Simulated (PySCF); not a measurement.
Precursor series metal swap MX4 CH3. All species are isolated molecules in the gas phase. One relaxed conformer stands for each flexible species; it need not be the lowest.

Level of theory: PySCF with B3LYP-D3(BJ)/def2-TZVP // TPSS-D3(BJ)/def2-SVP. All candidates: neutral, multiplicity 1. B3LYP has the VWN-RPA correlation part, as in Gaussian. 

* **HOMO–LUMO gap**: 5.69 eV
* **LUMO**: -2.79 eV
* **HOMO**: -8.48 eV

### Question
Which member has these values?
A) [Mo(=O)2(CH3)2]
B) [Nb(=O)(CH3)3]
C) [W(=O)2(CH3)2]
D) [Hf(CH3)4]

### Answer
C, [W(=O)2(CH3)2]. The others give [Mo(=O)2(CH3)2]: 5.26 eV, -3.14 eV, -8.41 eV; [Hf(CH3)4]: 6.49 eV, -0.67 eV, -7.16 eV; [Nb(=O)(CH3)3]: 5.91 eV, -1.94 eV, -7.85 eV
